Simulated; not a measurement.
The numbers below are computed, except where a source is named.
All-electron atom: Rn13+ in [Xe] 4f14 5d5. Level of theory: scalar-relativistic Kohn-Sham, r2SCAN, spin-polarised, spherical densities, finite nucleus; open shells are filled with parallel spins first (spin-orbit coupling, left out, can overturn this in heavy ions); meta-GGA in the generalised Kohn-Sham scheme; Fermi nuclear charge, rms radius 5.6915 fm (a radial shooting solver on a logarithmic mesh with Libxc functionals). Some entries of the table are withheld. Estimate them.

orbital  occ.  eigenvalue (hartree)  <1/r> (bohr^-1)  r(max) (bohr)
1s down     1             -3634.790            109.2       0.009126
1s up       1             -3634.789            109.2       0.009126
2s up       1             -670.2809            25.72        0.05340
2s down     1             -670.2292            25.72        0.05340
2p up       3             -569.7792            22.18        0.04490
2p down     3             -569.7372            22.18        0.04490
3s up       1             -171.3587            9.534         0.1506
3s down     1             -171.3493            9.534         0.1506
3p up       3             -142.8257            8.517         0.1518
3p down     3             -142.8123            8.517         0.1518
3d up       5             -115.4065            7.950         0.1239
3d down     5             -115.3736            7.949         0.1240
4s up       1             -47.61549            4.128         0.3372
4s down     1             -47.57632            4.124         0.3373
4p up       3             -38.21930            3.690         0.3570
4p down     3             -38.18639            3.687         0.3572
4d up       5             -27.84081            3.328         0.3615
4d down     5             -27.79907            3.327         0.3617
4f up       7             -16.54778            2.966         0.3205
4f down     7             -16.49545            2.971         0.3206
5s up       1             -15.76927            1.825         0.7152
5s down     1             -15.53950            1.843         0.7110
5p up       3             -12.90067            1.611         0.7871
5p down     3             -12.62699            1.626         0.7823
5d up       5              -9.54042            1.377         0.8875
5d down     0              -9.22918            1.387         0.8811
6s up       0              -7.26259              (1)          1.395
6s down     0              -6.99334              (2)          1.402
6p up       0              -6.19693           0.8517          1.559
6p down     0              -5.96439           0.8276          1.587

Answer. 
(1) 6s up <1/r> (bohr^-1): 0.9605
(2) 6s down <1/r> (bohr^-1): 0.9453

Time and hardware: the run behind this took 0.23 s of wall time on one thread (processor not recorded).
